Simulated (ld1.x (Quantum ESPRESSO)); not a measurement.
## LDA (PZ) TM dataset for francium (Fr), scalar-relativistic all-electron reference.

The input file (ld1.x (Quantum ESPRESSO) 7.5):

```
&input
   title='Fr', zed=87., rel=1, dft='PZ', iswitch=3,
   config='[Rn] 6d0 7s1 7p0',
   nld=3, rlderiv=4.55, eminld=-4.0, emaxld=5.0, deld=0.02
 /
 &inputp
   pseudotype=2, tm=.true., lloc=2,
   nlcc=.true., rcore=1.30,
   file_pseudopw='Fr.UPF', file_wfcaegen='ae.wfc', file_wfcncgen='nc.wfc', file_beta='beta', file_chi='chi'
 /
3
6S  1  0   2.00   0.00  2.05  2.05  0.0
6P  2  1   6.00   0.00  2.80  2.80  0.0
6D  3  2   0.00   0.00  4.20  4.20  0.0
 &test
   configts(1)='6s2 6p6 6d0 7s1 7p0'
 /
```

Command:

```bash
ld1.x < Fr.in > Fr.out
```

Resulting log (shortened: banner, matrices, multipoles, cross overlaps and the repeated all-electron block are left out):

```
Program LD1 v.7.5
     --------------------------- All-electron run ----------------------------

     Fr
     scalar relativistic calculation

     atomic number is 87.00
     dft =PZ   lsd =0 sic =0 latt =0  beta=0.20 tr2=1.0E-14
     Exchange-correlation= PZ
                           (   1   1   0   0   0   0   0)
     mesh =1287 r(mesh) = 100.39294 a.u. xmin = -7.00 dx = 0.01250
     1 Ry =  13.60569312 eV, c = 137.03599908

     n l     nl                  e(Ry)          e(Ha)          e(eV)
     1 0     1S 1( 2.00)     -7448.5835     -3724.2918   -101343.1413
     2 0     2S 1( 2.00)     -1362.7170      -681.3585    -18540.7087
     2 1     2P 1( 6.00)     -1151.8511      -575.9255    -15671.7321
     3 0     3S 1( 2.00)      -336.1155      -168.0577     -4573.0839
     3 1     3P 1( 6.00)      -276.7225      -138.3612     -3765.0009
     4 0     4S 1( 2.00)       -81.2566       -40.6283     -1105.5526
     4 1     4P 1( 6.00)       -61.8218       -30.9109      -841.1278
     3 2     3D 1(10.00)      -220.7834      -110.3917     -3003.9111
     5 0     5S 1( 2.00)       -16.3112        -8.1556      -221.9256
     5 1     5P 1( 6.00)       -10.5517        -5.2759      -143.5634
     4 2     4D 1(10.00)       -40.8033       -20.4017      -555.1575
     6 0     6S 1( 2.00)        -2.1091        -1.0545       -28.6953
     5 2     5D 1(10.00)        -4.2407        -2.1203       -57.6974
     4 3     4F 1(14.00)       -17.9704        -8.9852      -244.4993
     6 1     6P 1( 6.00)        -0.9071        -0.4535       -12.3411
     6 2     6D 1( 0.00)        -0.0230        -0.0115        -0.3136
     7 0     7S 1( 1.00)        -0.1717        -0.0859        -2.3363
     7 1     7P 1( 0.00)        -0.0478        -0.0239        -0.6504

     final scf error:  2.8E-15 reached in  26 iterations

     Etot =  -48492.206655 Ry,  -24246.103328 Ha, -659770.082607 eV

     Ekin =   55862.171013 Ry,   27931.085507 Ha,  760043.555992 eV
     Encl = -121872.787472 Ry,  -60936.393736 Ha,-1658163.746392 eV
     Eh   =   18349.328891 Ry,    9174.664445 Ha,  249655.337902 eV
     Exc  =    -830.919087 Ry,    -415.459544 Ha,  -11305.230109 eV

     normalization and overlap integrals

     s(1S/1S) =  1.000000  <r> =   0.0148  <r2> =    0.0003  r(max) =   0.0090
     s(2S/2S) =  1.000000  <r> =   0.0622  <r2> =    0.0046  r(max) =   0.0528
     s(2P/2P) =  1.000000  <r> =   0.0572  <r2> =    0.0040  r(max) =   0.0443
     s(3S/3S) =  1.000000  <r> =   0.1605  <r2> =    0.0295  r(max) =   0.1491
     s(3P/3P) =  1.000000  <r> =   0.1636  <r2> =    0.0311  r(max) =   0.1491
     s(4S/4S) =  1.000000  <r> =   0.3503  <r2> =    0.1384  r(max) =   0.3317
     s(4P/4P) =  1.000000  <r> =   0.3754  <r2> =    0.1600  r(max) =   0.3531
     s(3D/3D) =  1.000000  <r> =   0.1484  <r2> =    0.0258  r(max) =   0.1220
     s(5S/5S) =  1.000000  <r> =   0.7491  <r2> =    0.6276  r(max) =   0.7023
     s(5P/5P) =  1.000000  <r> =   0.8473  <r2> =    0.8070  r(max) =   0.7859
     s(4D/4D) =  1.000000  <r> =   0.3916  <r2> =    0.1766  r(max) =   0.3576
     s(6S/6S) =  1.000000  <r> =   1.7578  <r2> =    3.4669  r(max) =   1.5826
     s(5D/5D) =  1.000000  <r> =   1.0347  <r2> =    1.2230  r(max) =   0.9131
     s(4F/4F) =  1.000000  <r> =   0.3972  <r2> =    0.1864  r(max) =   0.3156
     s(6P/6P) =  1.000000  <r> =   2.2604  <r2> =    5.8109  r(max) =   1.9330
     s(6D/6D) =  1.000000  <r> =   6.5690  <r2> =   54.6863  r(max) =   4.3562
     s(7S/7S) =  1.000000  <r> =   5.3821  <r2> =   32.9705  r(max) =   4.5226
     s(7P/7P) =  1.000000  <r> =   8.1932  <r2> =   76.8715  r(max) =   6.8318

     ------------------------ End of All-electron run ------------------------

     --------------------- Generating NC pseudopotential ---------------------

      Generating local pot.: lloc=2, matching radius rcloc =   4.2000

      Computing core charge for nlcc:

       r > 1.31 : true rho core
       r < 1.31 : rho core = a sin(br)/r    a=  14.51  b=   2.03

      Integrated core pseudo-charge :  13.39

      Wfc   6S  rcut= 2.032  Using Troullier-Martins method

      Wfc   6P  rcut= 2.813  Using Troullier-Martins method

     ------------------- End of pseudopotential generation -------------------

     Computing logarithmic derivative in   4.55107

       Warning: n=1, l=0 expected 0 nodes, found 1
       Setting wfc to zero for this iteration
       (This warning will only be printed once per wavefunction)

     Computing logarithmic derivative in   4.55107
     Computing the partial wave expansion
     R is outside the sphere for l=    0 j= 0.00
     R is outside the sphere for l=    1 j= 0.00
       no projector for channel:   2

     ---------------------- Testing the pseudopotential ----------------------

     Fr
     scalar relativistic calculation

     atomic number is 87.00   valence charge is  9.00
     dft =PZ   lsd =0 sic =0 latt =0  beta=0.20 tr2=1.0E-14
     mesh =1287 r(mesh) = 100.39294 xmin = -7.00 dx = 0.01250

     n l     nl             e AE (Ry)        e PS (Ry)    De AE-PS (Ry)
     1 0     6S   1( 2.00)       -2.10907       -2.10908        0.00001
     2 1     6P   1( 6.00)       -0.90706       -0.90706        0.00000
     3 2     6D   1( 0.00)       -0.02305       -0.02312        0.00007
     2 0     7S   1( 1.00)       -0.17172       -0.18497        0.01325  !
     3 1     7P   1( 0.00)       -0.04780       -0.04827        0.00047

     eps = 2.7E-15  iter = 12

     Etot =  -48492.206655 Ry,  -24246.103328 Ha, -659770.082607 eV
     Etotps =   -58.895332 Ry,     -29.447666 Ha,    -801.311814 eV

     Ekin =       8.903424 Ry,       4.451712 Ha,     121.137257 eV
     Encl =     -66.687224 Ry,     -33.343612 Ha,    -907.325905 eV
     Ehrt =      30.806332 Ry,      15.403166 Ha,     419.141493 eV
     Ecxc =     -27.535220 Ry,     -13.767610 Ha,    -374.635756 eV
     (Ecc =     -19.379237 Ry,      -9.689619 Ha,    -263.667956 eV)
     Epseu=      -4.382644 Ry,      -2.191322 Ha,     -59.628903 eV

     ---------------------- End of pseudopotential test ----------------------
```

ld1.x takes every shell without a wave as core, so the model core holds the 7s electrons as well and exchange and correlation see them twice. This cancels in the reference configuration, but the file is broken for other ones, and its errors say nothing about a proper core correction.

Generation and configuration tests took about 3.8 s on one core of a shared server CPU.
